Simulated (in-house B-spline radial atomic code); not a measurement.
Successive ionisation energies of dubnium; each step leads to the configuration of the next row (after the last: [Rn] 5f5/2(6) 5f7/2(2)). Dirac energy differences include first-order Breit, QED and recoil terms. NIST's values go from ground level to ground level; the uncertainty of those that are theory runs from under 0.1 % in few-electron ions to several per cent in heavy many-electron ones. Computed with an all-electron radial atomic-structure program (B-spline basis): Dirac-Hartree-Fock, jj configuration that fills j = l - 1/2 first, finite nuclei.

A number in brackets counts the electrons of a j subshell.

```tsv
ion	configuration	ionisation energy (eV)	tabulated value (eV)	tabulated kind	computed minus tabulated (eV)	highest orbital	largest mean radius (bohr)
Db	[Rn] 5f14 6d3/2(3) 7s2	5.78	6.8	tabulated theory	-1.02	6d3/2	3.3213
Db+	[Rn] 5f14 6d3/2(2) 7s2	14.81	14	tabulated theory	0.81	7s1/2	3.0272
Db2+	[Rn] 5f14 6d3/2(2) 7s1	22.77	23.1	tabulated theory	-0.33	7s1/2	2.8642
Db3+	[Rn] 5f14 6d3/2(2)	?	?	tabulated theory	?	?	?
Db4+	[Rn] 5f14 6d3/2(1)	?	?	tabulated theory	?	?	?
Db5+	[Rn] 5f14	82.49	86	tabulated theory	-3.51	5f7/2	1.4274
Db6+	[Rn] 5f5/2(6) 5f7/2(7)	103.44	98.9	tabulated theory	4.54	5f7/2	1.3893
Db7+	[Rn] 5f5/2(6) 5f7/2(6)	125.30	126	tabulated theory	-0.70	6p3/2	1.3548
Db8+	[Rn] 5f5/2(6) 5f7/2(5)	148.01	145.1	tabulated theory	2.91	6p3/2	1.3232
Db9+	[Rn] 5f5/2(6) 5f7/2(4)	?	?	tabulated theory	?	?	?
Db10+	[Rn] 5f5/2(6) 5f7/2(3)	195.80	196	tabulated theory	-0.20	6p3/2	1.2671
```

Q: Fill in the row of Db3+.

A: ionisation energy (eV): 32.13; tabulated value (eV): 33; computed minus tabulated (eV): -0.87; highest orbital: 6d3/2; largest mean radius (bohr): 2.0156.

Q: Fill in the row of Db4+.

A: ionisation energy (eV): 43.58; tabulated value (eV): 43; computed minus tabulated (eV): 0.58; highest orbital: 6d3/2; largest mean radius (bohr): 1.9167.

Q: Fill in the row of Db9+.

A: ionisation energy (eV): 171.53; tabulated value (eV): 172; computed minus tabulated (eV): -0.47; highest orbital: 6p3/2; largest mean radius (bohr): 1.2941.

Q: Where is the largest jump?

A: From Db to Db+, by a factor of 2.56 (5.776 to 14.812 eV); the highest orbital goes from 6d3/2 to 7s1/2.

Cost: 12 timed runs behind this needed 1.2 to 2.1 s of wall time each (median 1.7 s), on one thread (processor not recorded).
